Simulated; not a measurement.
Species: HLi with one electron removed (charge 1, multiplicity 2), formula HLi.

### Question
How many basis functions does frozen-core CCSD(T)/def2-TZVPP // PBE0-D3(BJ)/def2-TZVP run with an electronic-structure code use, how many core orbitals are frozen, and how many electrons are correlated?

### Answer
33 basis functions and 0 frozen orbitals, which leaves 3 correlated electrons. Core time is well under a second.
